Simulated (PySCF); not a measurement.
**NMR problem set**

[PySCF: coordinates at the GFN2-xTB level; shielding tensors at PBE0/pcSseg-1 (GIAO); no relativistic terms; one computed conformer; equivalent nuclei averaged; no solvent]

References, each an isolated molecule treated in the same way: TMS for 1H, 13C. Splittings of carbon signals by F and P are missing where no couplings were computed. Where no couplings were computed, multiplicities follow the n + 1 count of equivalent neighbours, and m marks all less simple cases (inequivalent or close neighbours, rings, F or P nearby). Shifts are as computed. Against solution values, carbons near 30 ppm lie about +3 ppm off and those near 130 ppm about +5 ppm. Of 1211 compounds with measured shifts, 218 miss one by over three times the rms of a fit or turn the order of signals round; such compounds aren't used in these exercises.

Question: C$_{4}$H$_{7}$F$_{3}$N$_{2}$Si. 1H NMR (400 MHz, computed): δ 4.91 (s, 3H), 3.74 (m, 2H), 3.13 (m, 2H). 13C{1H} NMR (computed): δ 137.5 (C), 131.8 (C), 51.3 (CH2), 33.2 (CH2). What is it?

Answer: `FC(F)(F)C1=NN([SiH3])CC1`. The formula gives 2 degrees of unsaturation (1 ring in the answer). 4 carbon signals for 4 carbons: no two carbons are equivalent. Carbon types of the structure: 2 × C, 2 × CH2, leaving 3 H on heteroatoms. δC 137.5: C=N carbon. δC 131.8: CF3 carbon; 3 electronegative neighbours deshield it. δC 51.3: sp3 CH2 bonded to N; deshielded by the electronegative neighbour. δC 33.2: sp3 CH2 in a ring; aliphatic region, no heteroatom directly attached.

The data come from this structure; uniqueness wasn't tested.

Question: C$_{7}$H$_{11}$F. 1H NMR (600 MHz, computed): δ 6.24 (m, 1H), 6.06 (m, 1H), 4.59 (m, 1H), 1.46 (m, 1H), 1.24 (d, 3H), 1.09 (d, 3H), 0.72 (m, 1H). 13C{1H} NMR (computed): δ 146.0, 115.9, 75.0, 35.9, 35.7, 24.0, 24.0. Identify the compound.

Answer: `F[C@@H]1C(=C)[C@H]1C(C)C`. Rings plus π bonds: 2 (1 ring in the answer). 7 carbon signals for 7 carbons: no two carbons are equivalent. Carbon types of the structure: 1 × C, 3 × CH, 1 × CH2, 2 × CH3, which accounts for all hydrogens. δC 146.0: fully substituted alkene carbon; the olefinic region. δC 115.9: terminal =CH2 carbon; the olefinic region. δC 75.0, 35.9: three-membered-ring carbon. δH 6.24, 6.06: hydrogen on a terminal =CH2 carbon; a vinylic proton, deshielded by the sp2 carbon and the C=C anisotropy.

The data come from this structure; uniqueness wasn't tested.

Timing: of two timed runs behind this (PBE0/pcSseg-1 NMR shielding; inputs of 17 to 19 atoms), the shorter took 41 s of wall time and the longer 47 s, on one thread of Arm Neoverse V2 (where recorded). Some hosts were shared, so the times are rough.
